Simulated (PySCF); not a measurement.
# No⁶⁴⁺: ionisation energy

No⁶⁴⁺ [Kr] 4d2 (3F) → No⁶⁵⁺ [Kr] 4d1 (2D), as a difference of total energies. Computed with PySCF 2.14 in an uncontracted even-tempered set (17 s from 11 bohr⁻², ratio 2.5; 14 p from 14 bohr⁻², ratio 2.5; 8 d from 14 bohr⁻², ratio 2.5; 4 f from 57 bohr⁻², ratio 2.7; 3 g from 85 bohr⁻², ratio 2.7), with scalar relativity by spin-free X2C-1e. Correlated levels: outer shells: [Ar] 3d10 frozen; virtual orbitals above 40 to 60 times the deepest correlated orbital energy dropped. The calculations carry no spin-orbit coupling.

| method | ionisation energy (eV) |
| --- | --- |
| UHF | 4358.0 |
| LDA | 4359.4 |
| PBE | 4359.9 |
| PBE0 | 4359.9 |
| r2SCAN | 4359.8 |
| B2PLYP | 4359.2 |
| BLYP | 4360.0 |
| MP2 (outer shells) | 4357.7 |
| SCS-MP2 (outer shells) | 4357.7 |

Spin-orbit coupling is strong in these open shells (close to jj coupling). The scalar numbers leave it out and a first-order estimate fails, so it can dominate the gap to the real levels.

Breit and QED terms and the two-electron picture change are absent.

For comparison: 4413 ± 24 eV (theoretical estimate listed by NIST; NIST Atomic Spectra Database, ionization energies).
